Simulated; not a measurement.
Abridged output of a molecular run:

```
Functional definition: HF
  name "HF"
  cite "Fock, Z. Phys. 61, 126 (1930) doi:10.1007/BF01340294"
  parent pbe
  exchange = exact_x
  correlation = 0
1724 factors; integrals over basis functions are off by at most 1.9e-3 eV
mean field evaluation 1: about -27900.3075 eV, gradient 3.5e1 eV
mean field evaluation 2: about -27900.6306 eV, gradient 3.5e1 eV
mean field evaluation 4: about -27904.0934 eV, gradient 4.5e0 eV
mean field evaluation 8: about -27904.1771 eV, gradient 2.8e-1 eV
mean field -27904.17761570 eV, -1025.4596132461 hartree, gradient 9.9e-6 eV, S^2 0.000000; 0 other end points of the search recorded, 0 dependent functions left out
17 core orbitals not correlated: weight in the atoms' cores, before any rotation towards them, 1.000 or more for the frozen orbitals, at most 0.000 for the correlated occupied ones
reference -27904.17761570 eV, -1025.4596132461 hartree; 15, 15 occupied and 268, 268 virtual orbitals, 1724 factors
second order -21.14783237 eV of doubles, -0.00000000 eV of singles
cycle   1  -22.19656280 eV  change    -1.0e0 eV  update   1.1e-1
cycle   2  -22.82042634 eV  change   -6.2e-1 eV  update   3.2e-2
cycle   3  -22.92004866 eV  change   -1.0e-1 eV  update   1.5e-2
cycle   4  -22.91052610 eV  change    9.5e-3 eV  update   4.0e-3
cycle   5  -22.90958207 eV  change    9.4e-4 eV  update   2.0e-3
cycle   6  -22.90963186 eV  change   -5.0e-5 eV  update   6.2e-4
cycle   7  -22.90940443 eV  change    2.3e-4 eV  update   2.5e-4
cycle   8  -22.90944186 eV  change   -3.7e-5 eV  update   8.7e-5
cycle   9  -22.90946946 eV  change   -2.8e-5 eV  update   3.2e-5
perturbative correction -0.95970102 eV, -0.0352683620 hartree
Total energy: -27928.04678618 eV, -1026.3367890821 hartree
```

Its atoms:

Cartesian coordinates in Å:
```
C 0.146 -0.614 1.866
N -0.361 0.613 1.290
Si -0.788 0.818 -0.342
Al -0.398 -0.681 -2.180
S 1.130 1.176 -1.754
H 1.229 -0.585 2.034
H -0.060 -1.444 1.186
H -0.341 -0.837 2.819
H -0.241 1.424 1.876
H -1.372 2.183 -0.448
H 0.361 -2.034 -1.840
H -1.217 -0.400 -3.506
H 1.909 0.381 -1.002
```

Question: Which basis set was used?
A. def2-TZVPPD
B. def2-TZVPP
C. def2-SVPD
D. cc-pV(Q+d)Z

Answer: B. It gives 300 functions.

Question: Write the keys of the input that set method, charge and spin (a neutral closed shell needs none for the last two).

Answer: 
```yaml
correlation: {method: ccsd_t}
```

Wall time of a run on this molecule (13 atoms): CCSD(T)/def2-TZVPP single point, 4.8 min. It ran on 4 threads of Arm Neoverse V1. The host was shared, and the program was a development build.
